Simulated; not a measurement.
Bk, configuration [Rn] 5f9 7s2.

Calculated with a radial shooting solver on a logarithmic mesh with Libxc functionals: scalar-relativistic Kohn-Sham, r2SCAN, spin-unpolarised, spherical densities, finite nucleus; meta-GGA in the generalised Kohn-Sham scheme; Fermi nuclear charge, rms radius 5.82 fm (estimated from 0.836 A^(1/3) + 0.57 fm).

Energy parts (eV):
part                       energy
total                  -872176.31
kinetic                1048980.93
electron-nucleus      -2229262.48
Hartree                 322256.24
exchange-correlation    -14151.00

Orbitals (lengths in bohr, moments of r in powers of bohr; <r^-3> diverges for s and p1/2; r(max) is where P^2 peaks; r(90%) holds 90 % of the orbital's charge):
| orbital | occ. | eigenvalue (eV) | r(max) | <r^-3> | r(90%) | <r> |
|---|---|---|---|---|---|---|
| 1s | 2 | -132202.0 | 0.007358 | - | 0.0235 | 0.01260 |
| 2s | 2 | -25271.74 | 0.04442 | - | 0.0828 | 0.05283 |
| 2p | 6 | -20588.26 | 0.03857 | 59730 | 0.0819 | 0.04999 |
| 3s | 2 | -6503.974 | 0.1261 | - | 0.201 | 0.1364 |
| 3p | 6 | -5215.917 | 0.1302 | 14820 | 0.212 | 0.1419 |
| 3d | 10 | -4183.822 | 0.1069 | 1561 | 0.200 | 0.1295 |
| 4s | 2 | -1716.060 | 0.2802 | - | 0.420 | 0.2937 |
| 4p | 6 | -1294.930 | 0.3018 | 4010 | 0.459 | 0.3184 |
| 4d | 10 | -899.9957 | 0.3045 | 389.4 | 0.486 | 0.3296 |
| 4f | 14 | -493.6984 | 0.2624 | 88.76 | 0.495 | 0.3215 |
| 5s | 2 | -389.9202 | 0.5756 | - | 0.850 | 0.6032 |
| 5p | 6 | -257.0558 | 0.6412 | 992.7 | 0.966 | 0.6807 |
| 5d | 10 | -123.8997 | 0.7169 | 80.72 | 1.15 | 0.7899 |
| 5f | 9 | -3.5806 | 0.8953 | 8.828 | 2.03 | 1.245 |
| 6s | 2 | -55.6463 | 1.216 | - | 1.90 | 1.335 |
| 6p | 6 | -24.6450 | 1.471 | 149.0 | 2.45 | 1.683 |
| 7s | 2 | -4.0173 | 3.419 | - | 5.98 | 4.047 |

The highest occupied level is 5f at -3.581 eV. Summed over all electrons, <r^2> = 93.38 bohr^2, which gives a Langevin (diamagnetic) susceptibility term of -74 x 10^-6 cm^3/mol. For comparison, the ionisation energy in NIST's Atomic Spectra Database is 6.198 eV (measured). In exact Kohn-Sham theory the highest level is minus the ionisation energy, but local and semilocal functionals leave it too shallow, through self-interaction and a potential that decays too fast; potentials with the right tail come closer. The electron density at the nucleus is 1.054e+07 e/bohr^3 (large components only). The density falls to 0.001 e/bohr^3 at r = 5.16 bohr.

Beside tabulated values, note that spin-unpolarised runs miss the spin-polarisation part of the exchange energy of open shells, and scalar-relativistic runs lack spin-orbit coupling.

Timing: the run behind this needed 4.1 s of wall time on one thread (processor not recorded).
